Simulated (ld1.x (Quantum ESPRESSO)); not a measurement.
# Mn (Z = 25): RRKJ pseudisation with PBE, scalar-relativistic reference atom.

ld1.x (Quantum ESPRESSO) 7.5 was run on this input:

```
&input
   title='Mn', zed=25., rel=1, dft='PBE', iswitch=3,
   config='[Ar] 3d5 4s1 4p0',
   nld=3, rlderiv=2.95, eminld=-3.0, emaxld=5.0, deld=0.02
 /
 &inputp
   pseudotype=2, tm=.false., lloc=2,
   nlcc=.true., new_core_ps=.true., rcore=1.65,
   file_pseudopw='Mn.UPF', file_wfcaegen='ae.wfc', file_wfcncgen='nc.wfc', file_beta='beta', file_chi='chi'
 /
3
4S  1  0   1.00   0.00  2.05  2.05  0.0
4P  2  1   0.00   0.00  2.70  2.70  0.0
3D  3  2   5.00   0.00  2.00  2.00  0.0
 &test
   configts(1)='3d5 4s1 4p0'
 /
```

Command:

```bash
ld1.x < Mn.in > Mn.out
```

The program printed (shortened: banner, matrices, multipoles, cross overlaps and the repeated all-electron block are left out):

```
[... start of the log left out ...]
     Exc  =    -103.487933 Ry,     -51.743967 Ha,   -1408.025062 eV

     normalization and overlap integrals

     s(1S/1S) =  1.000000  <r> =   0.0609  <r2> =    0.0050  r(max) =   0.0400
     s(2S/2S) =  1.000000  <r> =   0.2794  <r2> =    0.0922  r(max) =   0.2331
     s(2P/2P) =  1.000000  <r> =   0.2471  <r2> =    0.0751  r(max) =   0.1885
     s(3S/3S) =  1.000000  <r> =   0.8519  <r2> =    0.8379  r(max) =   0.7361
     s(3P/3P) =  1.000000  <r> =   0.9046  <r2> =    0.9652  r(max) =   0.7547
     s(3D/3D) =  1.000000  <r> =   1.1868  <r2> =    1.8607  r(max) =   0.7642
     s(4S/4S) =  1.000000  <r> =   2.8083  <r2> =    9.0199  r(max) =   2.3836
     s(4P/4P) =  1.000000  <r> =   3.5456  <r2> =   14.4751  r(max) =   2.9480

     ------------------------ End of All-electron run ------------------------

     --------------------- Generating NC pseudopotential ---------------------

      Generating local pot.: lloc=2, matching radius rcloc =   2.0000

      Computing core charge for nlcc:

       r > 1.66 : true rho core
      Core charge pseudized with two Bessel functions
      Integrated core pseudo-charge :   5.51
     Message from routine compute phi:
     negative determinant

      ld=   0.327547 f2ae  0.720877 faenor  0.219246
           0        1188        1187   100.09544443360900

 %%%%%%%%%%%%%%%%%%%%%%%%%%%%%%%%%%%%%%%%%%%%%%%%%%%%%%%%%%%%%%%%%%%%%%%%%%%%%%
     Error in routine compute_chi (1):
     n is too large
 %%%%%%%%%%%%%%%%%%%%%%%%%%%%%%%%%%%%%%%%%%%%%%%%%%%%%%%%%%%%%%%%%%%%%%%%%%%%%%

     stopping ...
```

The run stopped because the Bessel-function wave could not be built (negative determinant in compute_phi), and the routine for χ then failed on it.

The run took about 0.13 s on one core of a shared server CPU.
